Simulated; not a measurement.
Question: Valence configurations of neutral mendelevium (all share [Rn]). Calculated with a radial shooting solver on a logarithmic mesh with Libxc functionals: scalar-relativistic Kohn-Sham, PBE, spin-polarised, spherical densities, point nucleus; open shells are filled with parallel spins first (spin-orbit coupling, left out, can overturn this in heavy ions). Order these by energy: 5f10 6d1 7s2 7p2; 5f14 7s1; 5f12 7p3; 5f13.5 6d0.5 7s1; 5f13 7s2; 5f12 6d1 7s2; 5f13 6d1 7s1; 5f13 7s1 7p1; 5f13 6d0.5 7s1.5; 5f12 7s2 7p1.

Answer: From the lowest, in eV above it: 5f13 7s2 0.000; 5f14 7s1 0.606; 5f13.5 6d0.5 7s1 1.466; 5f13 6d0.5 7s1.5 1.709; 5f13 7s1 7p1 2.997; 5f13 6d1 7s1 3.182; 5f12 6d1 7s2 6.398; 5f12 7s2 7p1 7.273; 5f12 7p3 15.852; 5f10 6d1 7s2 7p2 35.539. NIST lists [Rn] 5f13 7s2 as the ground configuration; this level of theory agrees among the configurations tried. The energies are those of spherical high-spin densities, not of single terms.

Run times: 10 timed runs behind this needed 0.38 to 1 s of wall time each (median 0.41 s), on one thread of Arm Neoverse V2. The hosts were shared, so the times are rough.
